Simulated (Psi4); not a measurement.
HZn, charge +1, singlet, at a GFN2-xTB geometry (such geometries of metal compounds can be far from the true shape).

Here is a job for Psi4.
```
memory 2 GB

molecule {
1 1
Zn   -0.00000000   -0.00000000   -0.04856787
H     0.00000000    0.00000000    1.45703598
}

set {
  basis def2-qzvp
}

energy('scf')
print_variables()
```

Task: What does this run give for the number of basis functions, total energy, nuclear repulsion energy?

Result: 
```json
{
 "number_of_basis_functions": "114",
 "total_energy": "-1778.110938 Ha",
 "nuclear_repulsion_energy": "10.5442 Eh"
}
```
